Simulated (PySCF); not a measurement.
C4H7F3N (charge +1).
Z-matrix (Å and degrees, GFN2-xTB geometry), rows numbered from 1:
```
F 
C   1  1.3242
F   2  1.3242  1  109.41
F   2  1.3507  1  107.41  3  -116.30
C   2  1.5345  1  111.68  3   124.15
C   5  1.5368  2  112.18  1    70.67
N   6  1.4956  5   90.07  2    99.69
C   7  1.4955  6   89.91  5    13.32
H   5  1.0893  2  108.85  1   -61.43
H   6  1.0891  5  113.26  2  -146.44
H   6  1.0906  5  116.56  2   -17.81
H   7  1.0253  6  117.04  5   133.85
H   7  1.0275  6  112.08  5  -100.63
H   8  1.0905  5  116.63  2    17.78
H   8  1.0890  5  113.23  2   146.38
```

NICS = −σ at a ghost point: NICS(0) at the centroid of the ring atoms, NICS(1) 1 Å to either side along the normal of their mean plane, zz for the tensor component along that normal. Level: GIAO PBE0/pcSseg-1 (PySCF, non-relativistic, gas phase) on the GFN2-xTB geometry, one conformer.

Ring bond lengths (Å), with Mayer bond orders in brackets: C5–C6 1.537 (0.95), C6–N7 1.496 (0.86), N7–C8 1.496 (0.86), C8–C5 1.537 (0.95).

Give the NICS values of each ring in ppm.

```csv
ring,type,NICS(0),"NICS(1), two faces","NICS(1)zz, two faces",rms pucker (Å),"centre to ring atoms, mean (Å)"
C5–C6–N7–C8,4-membered ring with N; formal bonds all single,-1.5,-0.1 / -0.1,2.0 / -1.3,0.09,1.07
```

What do they say, and how far can they be read as aromaticity?

- C5–C6–N7–C8: mean NICS(1)zz 0.3 ppm, near zero. C5, C6, N7, C8 have four or more neighbours, so the value isn't read as a sign of a π ring current. The two faces differ by 3.3 ppm, so no symmetry operation interchanges them.

What is the mean of the two in-plane components of NICS at the first NICS(1) probe listed for ring C5–C6–N7–C8, 1 Å off the ring?

The isotropic value is a third of the trace: (3 × -0.1 − (2.0))/2 = -1.1 ppm.

Give the inner angles of the rings and the Hirshfeld charges of the ring atoms.

- C5–C6–N7–C8: C5 86.9° (-0.035 e), C6 90.1° (+0.030 e), N7 89.9° (+0.044 e), C8 90.1° (+0.029 e); sum 357.0° against 360° for a flat convex ring.

How shielded are the nuclei of the rings and their hydrogens (means over atoms taken as equivalent)?

```json
{"atoms": "C5", "environment": "four-membered-ring carbon", "σ isotropic (ppm)": "145.2", "principal values of the symmetric part, first atom (ppm)": "136.6, 148.5, 150.4"}
{"atoms": "C6 (×2)", "environment": "sp3 carbon bound to nitrogen", "σ isotropic (ppm)": "133.0", "principal values of the symmetric part, first atom (ppm)": "98.4, 127.4, 173.1"}
{"atoms": "N7", "environment": "ammonium nitrogen", "σ isotropic (ppm)": "212.3", "principal values of the symmetric part, first atom (ppm)": "197.0, 217.1, 222.9"}
{"atoms": "H9", "environment": "methine hydrogen", "σ isotropic (ppm)": "28.17", "principal values of the symmetric part, first atom (ppm)": "23.2, 27.9, 33.4"}
{"atoms": "H10 (×2)", "environment": "methylene hydrogen", "σ isotropic (ppm)": "26.56", "principal values of the symmetric part, first atom (ppm)": "23.0, 25.1, 31.6"}
{"atoms": "H11 (×2)", "environment": "methylene hydrogen", "σ isotropic (ppm)": "26.92", "principal values of the symmetric part, first atom (ppm)": "23.2, 25.6, 32.0"}
{"atoms": "H12", "environment": "N–H hydrogen", "σ isotropic (ppm)": "26.81", "principal values of the symmetric part, first atom (ppm)": "20.7, 21.8, 37.9"}
{"atoms": "H13", "environment": "N–H hydrogen", "σ isotropic (ppm)": "25.98", "principal values of the symmetric part, first atom (ppm)": "20.1, 24.2, 33.7"}
```

Time and hardware: the PBE0/pcSseg-1 NMR shielding run behind this (15 atoms in its input) needed 24 s (wall time) on one thread of Arm Neoverse V2, with a peak memory of 0.77 GiB. The machine was shared with other jobs.
